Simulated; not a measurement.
Fractional charge and spin in the 7s shell of flerovium: the spin-up occupation runs from 0 to 1 and the spin-down occupation from 0 to 1; the fullest corner is Fl, [Rn] 5f14 6d10 7p(up 1, down 1) 7s(up 1, down 1). Method: scalar-relativistic Kohn-Sham, PBE, spin-polarised, spherical densities, point nucleus; computed with a radial shooting solver on a logarithmic mesh with Libxc functionals. Energy (eV) above the fullest corner. The planes named below are the two flat planes that join the four corners, with an edge along up + down = one added electron.

down \ up,0,0.25,0.5,0.75,1
0,49.227,41.008,33.379,26.330,19.851
0.25,41.008,33.425,26.419,19.982,14.100
0.5,33.379,26.419,20.026,14.186,8.887
0.75,26.330,19.982,14.186,8.929,4.194
1,19.851,14.100,8.887,4.194,0.000

Corners above the fullest one (they belong to Fl+ and the next ion): (up 1, down 0) 19.851 eV, (up 0, down 1) 19.851 eV, (up 0, down 0) 49.227 eV. With half an added electron in each spin the energy lies 0.175 eV from the planes, and with half an added electron in spin up alone -1.160 eV. The planes are only a guide here: the flat-plane condition holds for ground states with one frontier orbital, while this shell lies below other occupied shells, so the corners above the fullest one are inner-hole states and not the ground states of those ions.

Run times: 15 timed runs behind this needed 0.46 to 0.49 s of wall time each (median 0.47 s), on one thread (processor not recorded).
